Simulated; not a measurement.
Reactions of `[BH2][GeH2][C](C)=N`.

Isolated molecules relaxed with PBE0-D4/def2-TZVP; ΔE leaves out vibrations. CCSD(T)/CBS adds triple-zeta CCSD(T) − MP2 to the extrapolated MP2 energy (def2 sets, frozen cores). This one scheme is used for every species. Functionals use def2-TZVPP. For Ge outer-core shells are correlated without core-valence functions, which leaves a few kJ/mol of doubt a bond. Scalar relativity is left out up to krypton. Each species was taken in one conformer, which may not be the lowest.

```tsv
reaction	ωB97X-V (kJ/mol)	MP2/CBS(def2) (kJ/mol)
`[BH2][GeH2][C](C)=N` + `[SiH3]N[SiH3]` → `BN([SiH3])[SiH3]` + `C[C](=N)[GeH3]`	-136	-139
`[BH2][GeH2][C](C)=N` + `C[NH][GeH3]` → `BC[NH][GeH3]` + `C[C](=N)[GeH3]`	-6	-5
`[BH2][GeH2][C](C)=N` + `[CH3][GeH]([NH2])[F]` → `B[NH][GeH]([CH3])[F]` + `C[C](=N)[GeH3]`	-151	-151
`[BH2][GeH2][C](C)=N` + `FC([SiH3])S` → `BSC(F)[SiH3]` + `C[C](=N)[GeH3]`	-106	-109
`[BH2][GeH2][C](C)=N` + H₂O → `[BH2][GeH2][OH]` + `CC=N`	-43	-28
`[BH2][GeH2][C](C)=N` + `S[CH2][GeH3]` → `BS[CH2][GeH3]` + `C[C](=N)[GeH3]`	-119	-123
`[BH2][GeH2][C](C)=N` + `CN[SiH2]F` → `BN(C)[SiH2]F` + `C[C](=N)[GeH3]`	-147	-150
```

Q: Give the CCSD(T)/CBS values in the same order. (Estimate.)

A: the program gave: -135, -1, -148, -104, -30, -117, -146 kJ/mol.

Largest T1 diagnostic: 0.014, for `BSC(F)[SiH3]`.

Wall-clock times of runs on species here (3 to 13 atoms): PBE0-D4/def2-TZVPP single point (17 runs), 0.2 to 7.5 s each on 2 to 4 threads, plus one NVIDIA H100 GPU for one of the runs; PBE0-D4/def2-TZVP vibrational analysis (13 runs), 0.8 s to 4.8 min each on 2 to 4 threads. They ran on various AMD EPYC and Arm Neoverse processors (where recorded). Some hosts and some GPUs were shared, so the times are rough. The program was a development build.
